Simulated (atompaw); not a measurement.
Cutoff test, tantalum, PAW (atompaw)

tantalum (Ta), PAW, made with atompaw 4.2.0.5 (LDA (PW92), scalar-relativistic). Core [Kr] 4d10 4f14, reference 5s2 5p6 5d3 6s2 6p0. Waves: 5s (bound): rc 1.80 bohr; 6s (bound): rc 1.80 bohr; 5p (bound): rc 1.80 bohr; 6p (bound, empty): rc 1.80 bohr; 5d (bound): rc 1.80 bohr; 5d channel at 0.9 Ry: rc 1.80 bohr. Local part: bessel scheme, radius 1.65 bohr. Core correction: smooth core density matched at 1.30 bohr. Augmentation charge: sinc compensation charge, radius 1.50 bohr; PAW radius 1.80 bohr; waves and projectors: custom rrkj vanderbiltortho.

The pseudo-atom Hamiltonian at the reference potential is diagonalised in spherical Bessel functions j_l(qr) that vanish at 20 bohr, with q² up to the cutoff. All-electron valence levels (Ry): 5s -5.3796, 6s -0.4125, 5p -2.9078, 6p -0.1086, 5d -0.2780.

How do the lowest levels (Ry) of each channel move with the cutoff, and are there ghosts?

```
cutoff (Ry)     s #1     s #2     p #1     p #2     d #1    f #1    f #2  Σ f·Δε (mRy)
          8  -5.2492  -0.3475  -2.5135  -0.0729  -0.0661  0.1085  0.2261        3393.1
         12  -5.3578  -0.3775  -2.7972  -0.0911  -0.1622  0.1085  0.2261        1125.2
         18  -5.3788  -0.4007  -2.8937  -0.1012  -0.2491  0.1085  0.2260         196.9
         25  -5.3791  -0.4101  -2.9070  -0.1061  -0.2730  0.1085  0.2260          26.3
         30  -5.3794  -0.4121  -2.9073  -0.1078  -0.2772  0.1085  0.2260           7.3
         40  -5.3796  -0.4124  -2.9076  -0.1085  -0.2778  0.1085  0.2260           2.2
         50  -5.3796  -0.4125  -2.9078  -0.1085  -0.2780  0.1085  0.2260           0.7
         60  -5.3796  -0.4125  -2.9078  -0.1086  -0.2780  0.1085  0.2260           0.4
        400  -5.3797  -0.4125  -2.9078  -0.1086  -0.2781  0.1085  0.2260           0.0
```

Result: no extra level below or beside the all-electron valence levels (s, p, d, f tested); 10 mRy is reached at 30 Ry and 1 mRy at 50 Ry.

Run time: the atompaw run behind this took 23 s (wall time) on one thread (processor not recorded).
